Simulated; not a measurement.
Consider the redistribution: `C=C[SiH2]N[SiH3]` + `C=C([SiH3])S` → `[SiH3]N[SiH2]S` + `C=CC(=C)[SiH3]`.

Program: an electronic-structure code. Geometries: PBE0-D4/def2-TZVP. ΔE: electronic, gas phase. CCSD(T)/CBS adds triple-zeta CCSD(T) − MP2 to the extrapolated MP2 energy (def2 sets, frozen cores). DFT in def2-TZVPP. Each species was taken in one conformer, which may not be the lowest.

`C=C[SiH2]N[SiH3]`:

```xyz
14

C    -2.674   -0.999   -0.704
C    -1.744   -0.053   -0.599
Si    0.072   -0.439   -0.648
N     0.874    0.061    0.798
Si    2.258    1.072    0.990
H    -2.407   -2.045   -0.825
H    -3.738   -0.777   -0.677
H    -2.069    0.980   -0.476
H     0.753    0.281   -1.756
H     0.173   -1.910   -0.872
H     0.483   -0.310    1.654
H     2.640    1.569   -0.354
H     1.967    2.228    1.883
H     3.412    0.342    1.587
```

`C=C([SiH3])S`:

```xyz
10

C     1.298    0.595    0.046
C     0.154    0.049   -0.368
Si   -1.146   -0.474    0.878
S    -0.270   -0.239   -2.043
H     1.489    0.743    1.103
H     2.078    0.913   -0.641
H    -1.421   -1.929    0.757
H    -2.414    0.263    0.640
H    -0.623   -0.165    2.232
H     0.854    0.243   -2.605
```

`[SiH3]N[SiH2]S`:

```xyz
11

Si    0.719    1.216    1.106
N     0.540   -0.327    0.346
Si   -0.172   -0.706   -1.171
S    -1.847   -2.026   -1.024
H     0.054    2.216    0.236
H     0.087    1.225    2.454
H     2.148    1.589    1.282
H     0.860   -1.122    0.883
H     0.743   -1.467   -2.058
H    -0.549    0.591   -1.781
H    -2.583   -1.189   -0.272
```

`C=CC(=C)[SiH3]`:

```xyz
13

C     1.659   -0.344   -1.144
C     1.023    0.620   -0.481
C    -0.221    0.452    0.261
C    -0.774    1.496    0.891
Si   -1.069   -1.217    0.351
H     2.582   -0.149   -1.676
H     1.284   -1.362   -1.181
H     1.446    1.624   -0.478
H    -1.698    1.408    1.452
H    -0.314    2.481    0.865
H    -2.302   -1.065    1.165
H    -1.432   -1.709   -1.005
H    -0.185   -2.235    0.981
```

```json
{"level": "r2SCAN-D4", "ΔE (eV)": "-0.99"}
{"level": "PBE", "ΔE (eV)": "-0.95"}
{"level": "HF/def2-QZVPP", "ΔE (eV)": "-0.98"}
{"level": "MP2/def2-QZVPP", "ΔE (eV)": "-0.98"}
```

Task: What does CCSD(T)/CBS give? (An estimate is asked.)

Result: Computed: -0.96 eV. The listed levels differ from it by -0.03, 0.01, -0.02, -0.02 eV.

Largest T1 diagnostic among the species: 0.012.

CCSD(T)/CBS has its own doubt, a few kJ/mol and more with outer-core shells, so smaller differences from it don't rank the levels.

Wall-clock times of runs on species here (10 to 14 atoms): PBE0-D4/def2-TZVPP single point (4 runs), 2.7 to 4.2 s each; r2SCAN-D4/def2-TZVPP single point (4 runs), 4.5 to 7.5 s each; MP2/def2-QZVPP single point (4 runs), 21 to 37 s each; PBE0-D4/def2-TZVP relaxation (4 runs), 20 to 42 s each; CCSD(T)/def2-TZVPP single point (4 runs), 1.8 to 11 min each; PBE0-D4/def2-TZVP vibrational analysis (3 runs), 2.7 to 3.1 min each. They ran on 2 to 4 threads of Arm Neoverse V2. The hosts were shared with other jobs. The program was a development build.
